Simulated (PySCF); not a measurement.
C₂H₆FNOSi (SMILES C=C[Si](N)(O)F), singlet, geometry from GFN2-xTB.

Here is a job for PySCF.
```python
from pyscf import gto, scf, dft, solvent

mol = gto.M(
    atom='''
C     2.268286   -0.169266    0.994286
C     1.450410   -0.528359    0.017948
Si   -0.339540    0.006292   -0.159328
N    -0.592337    1.468089    0.707258
O    -1.448143   -1.093019    0.278695
F    -0.653440    0.118945   -1.739869
H     1.948319    0.488680    1.785755
H     3.290709   -0.511325    1.048410
H     1.830554   -1.190305   -0.750789
H    -1.530774    1.828640    0.775800
H     0.057930    2.225514    0.585311
H    -1.542880   -1.346511    1.191156
''',
    basis='6-31g',
    charge=0,
    spin=0,
    verbose=3,
)

mf = dft.RKS(mol)
mf.xc = 'b3lyp'
mf = mf.PCM()
mf.with_solvent.method = 'IEF-PCM'
mf.with_solvent.eps = 8.93
mf.with_solvent.lebedev_order = 41
mf.kernel()
```

**Question.** Predict the HOMO energy from B3LYP/6-31G, IEF-PCM(dichloromethane) in PySCF.

**Answer.** -7.39 eV

**Question.** Predict the Mulliken (on the basis functions themselves) charges in atom order from B3LYP/6-31G, IEF-PCM(dichloromethane).

**Answer.** C1 -0.26, C2 -0.42, Si3 1.29, N4 -0.98, O5 -0.80, F6 -0.46, H7 0.16, H8 0.16, H9 0.17, H10 0.35, H11 0.35, H12 0.44

**Question.** Estimate the nuclear repulsion energy that B3LYP/6-31G, IEF-PCM(dichloromethane) returns for this input.

**Answer.** 314.1986 Eh

**Question.** Estimate the number of basis functions that B3LYP/6-31G, IEF-PCM(dichloromethane) returns for this input.

**Answer.** 70

**Question.** Predict the dipole moment from B3LYP/6-31G, IEF-PCM(dichloromethane).

**Answer.** 4.48 D
